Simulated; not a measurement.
All-electron atom: Ar3+ in [Ne] 3s2 3p3. Method: non-relativistic Kohn-Sham, XLYP, spin-polarised, spherical densities, point nucleus; open shells are filled with parallel spins first; computed with a radial shooting solver on a logarithmic mesh with Libxc functionals.

Normalised radial functions P(r) = r R(r), r in bohr:

r	2s down	2p down	3s up
0.00719	0.2653	0.0089	0.0968
0.01031	0.3588	0.0178	0.1308
0.01465	0.4699	0.0347	0.1712
0.02083	0.5926	0.0664	0.2158
0.02986	0.7080	0.1261	0.2573
0.04246	0.7677	0.2286	0.2776
0.06038	0.7064	0.3968	0.2523
0.08654	0.4349	0.6557	0.1476
0.1231	-0.0821	0.9871	-0.0481
0.175	-0.7769	1.3327	-0.3010
0.2508	-1.4125	1.5601	-0.4933
0.3566	-1.6185	1.4989	-0.4329
0.5071	-1.2793	1.1194	-0.0264
0.7268	-0.6525	0.5873	0.5826
1.033	-0.1980	0.1979	0.9683
1.469	-0.0298	0.0360	0.8493
2.106	-0.0016	0.0026	0.4121
2.995	0.0000	0.0001	0.1044
4.258	0.0000	0.0000	0.0110

2s down: eigenvalue -342.09 eV, 1 radial node at r = 0.117 bohr, <r> = 0.416 bohr, 90 % of the charge inside 0.648 bohr. 2p down: eigenvalue -277.35 eV, 0 radial nodes, <r> = 0.376 bohr, 90 % of the charge inside 0.623 bohr. 3s up: eigenvalue -66.736 eV, 2 radial nodes at r = 0.114, 0.516 bohr, <r> = 1.29 bohr, 90 % of the charge inside 1.91 bohr.

Run time: the run behind this took 0.09 s of wall time on one thread (processor not recorded).
